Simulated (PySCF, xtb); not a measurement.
C2H7N2, charge -1, multiplicity 1. Atoms are numbered in the order given.

```xyz
11

N      1.8970    -0.2903    -0.5189
C      0.7414    -0.2000     0.2808
C     -0.6302     0.0804    -0.4198
N     -1.7388     0.1448     0.5627
H      2.0725     0.6432    -0.9311
H      0.7341     0.6063     1.1275
H      0.5931    -1.1605     0.8444
H     -0.8210    -0.7335    -1.1509
H     -0.5070     1.0250    -1.0037
H     -1.3523     0.5999     1.4063
H     -2.4938     0.7560     0.2360
```
Charge -1, spin multiplicity 1.

The structure is a stationary point at PBE-D3(BJ)/def2-SVPD. The multiplicity is an assumed one; no other spin state was optimised. The isomer is the one that the SMILES or the coordinates give; other isomers of the formula were not compared. Other conformers were not sampled.

Calculation: IEF-PCM-B3LYP/def2-SVPD (PySCF 2.14.0).

The values are the electrostatic part of the solvation free energy, E(continuum) − E(gas) at the gas-phase geometry, in a cavity of scaled van der Waals radii (PySCF's table); cavitation and dispersion terms are not included. In vacuum the orbital gap is 2.82 eV.

| solvent | ε | ΔG(elec) (kcal/mol) | gap (eV) |
|---|---|---|---|
| water | 78.36 | -70.5 | 4.86 |
| tetrahydrofuran | 7.43 | -60.3 | 4.52 |
| 1-octanol | 9.86 | -63.0 | 4.61 |

For comparison, GFN2-xTB/ALPB(water) (xtb, at the GFN2-xTB geometry, all terms of that model) gives -71.1 kcal/mol.
